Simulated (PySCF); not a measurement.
C3H11AsSi

C3H11AsSi is a small molecule, neutral, singlet. The structure, one conformer, was relaxed in the gas phase by PBE0-D3(BJ)/def2-SVP. No frequency run checks that it is a minimum.

SMILES: C[Si](C)(C)[AsH2]

```xyz
16

C    -1.751    0.310   -0.707
Si   -0.083   -0.035    0.094
C     1.283    0.051   -1.198
C     0.249    1.211    1.466
As   -0.222   -2.189    1.101
H    -2.564    0.265    0.034
H    -1.973   -0.422   -1.499
H    -1.761    1.313   -1.163
H     1.322    1.056   -1.649
H     2.267   -0.162   -0.753
H     1.110   -0.678   -2.004
H     1.217    1.017    1.954
H     0.279    2.233    1.054
H    -0.535    1.178    2.238
H     1.288   -2.267    1.308
H    -0.134   -2.897   -0.248
```
Atoms count from 1 in this order.

Shieldings: GIAO PBE0/pcSseg-1. Shifts are against computed references at the same level: C TMS (σ 184.4 ppm), H TMS (σ 31.27 ppm), Si TMS (σ 352.0 ppm). Core levels by delta-SCF with SCAN, pcX-2 on the ionised atom and pcseg-1 elsewhere, spin-free X2C (2p3/2 is the spin-free 2p value less a third of a first-order spin-orbit splitting); from the vacuum level, for chosen atoms.

(1) Give the shieldings and core levels atom by atom.

(2) By CAM-B3LYP/def2-SVPD (TDDFT singlets, Tamm-Dancoff triplets, ionisation by delta-SCF), where does absorption start, and what does vertical ionisation take?

Results:

(1) 
```csv
atoms,bonded to,σ (ppm),δ (ppm),core level (eV)
C1 C4,1 Si + 3 H,182.9,1.5,1s 289.97
Si2,1 As + 3 C,341.4,10.6,2p3/2 105.92
C3,1 Si + 3 H,178.2,6.3,1s 289.93
As5,1 Si + 2 H,1900.8,-,-
H6 H7 H8,1 C,31.01,0.25,-
H9 H10 H11,1 C,30.91,0.35,-
H12 H13 H14,1 C,31.01,0.26,-
H15 H16,1 As,29.65,1.62,-
```

Values are those of this one static structure, with the three H of a rotating XH3 group averaged; atoms that internal rotation interchanges would show their mean in an NMR spectrum.

(2) The lowest singlet lies at 6.15 eV (f 0.029), the strongest of the first 6 at 7.05 eV (f 0.414), the lowest triplet at 5.47 eV; vertical ionisation takes 8.97 eV.

Shieldings and excitations lack spin-orbit coupling, which matters at and next to atoms heavier than Zn.

Run times: 3 timed runs behind this (inputs of 16 atoms) took 18 to 46 s of wall time each, on one thread of AMD EPYC 9R14. Of these: PBE0/pcSseg-1 NMR shielding, 21 s; TDDFT CAM-B3LYP/def2-SVPD, 46 s. The times give a sense of scale, and aren't a controlled comparison. The hosts were shared, so the times are rough.
